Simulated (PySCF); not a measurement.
H$_{6}$BeSi$_{2}$, singlet, at a GFN2-xTB geometry (such geometries of metal compounds can be far from the true shape).

Input for PySCF:
```python
from pyscf import gto, scf, dft

mol = gto.M(
    atom='''
Be   -0.00000000   -0.00000000   -0.00000000
Si    1.71818428    0.13402183   -1.36293369
H     2.65426378   -1.00383061   -1.36363541
H     2.63915727    1.26599740   -1.15947967
H     1.41657761    0.26122659   -2.79952892
Si   -1.71818428   -0.13402183    1.36293369
H    -2.55238617   -1.34427180    1.26117080
H    -2.73432644    0.92748721    1.25519720
H    -1.42328604   -0.10660879    2.80627600
''',
    basis='def2-sv(p)',
    verbose=4,
    max_memory=1800,
)

mf = dft.RKS(mol)
mf.xc = 'camb3lyp'
mf = mf.density_fit(auxbasis='def2-universal-jkfit')
mf.kernel()
```

Problem. Give the HOMO energy at the level DF-CAMB3LYP/def2-SV(P) (PySCF).

Solution. -9.21 eV

Problem. What HOMO-LUMO gap does DF-CAMB3LYP/def2-SV(P) give?

Solution. 8.14 eV

Problem. Estimate the nuclear repulsion energy that DF-CAMB3LYP/def2-SV(P) returns for this input.

Solution. 95.4714 Eh

Problem. Predict the number of basis functions from DF-CAMB3LYP/def2-SV(P).

Solution. 57

Problem. Give the Mulliken (on the basis functions themselves) charges in atom order at the level DF-CAMB3LYP/def2-SV(P).

Solution. Be1 0.18, Si2 0.00, H3 -0.03, H4 -0.03, H5 -0.03, Si6 0.00, H7 -0.03, H8 -0.03, H9 -0.03
